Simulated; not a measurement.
Task: Coherent X-ray form factor from a spherical all-electron density. Calculated with a radial shooting solver on a logarithmic mesh with Libxc functionals: Dirac Kohn-Sham, PBEsol, spin-unpolarised, spherical densities, finite nucleus; Fermi nuclear charge, rms radius of each element as measured or else 0.836 A^(1/3) + 0.57 fm.

sin(theta)/lambda (1/angstrom),f0 (electrons)
0.05,81.253
0.1,79.149
0.15,76.038
0.2,72.352
0.25,68.468
0.3,64.645
0.4,57.648
0.5,51.664
0.6,46.584
0.8,38.535
1,32.387
1.25,26.321
1.5,21.697
2,16.164

The species is in the configuration that NIST lists as its ground one. Which atom or ion scatters so?

Result: The radon ion Rn4+, [Hg] 6p2. Extrapolating in s^2 from the first two rows gives f0(0) = 82.0, near the electron count 82; among species with that count, the fall with angle is slower the higher Z, and the table is that of Z = 86; from so few rows the species is fixed only to a neighbour or two.

Run time: the run behind this took 0.16 s of wall time on one thread (processor not recorded).
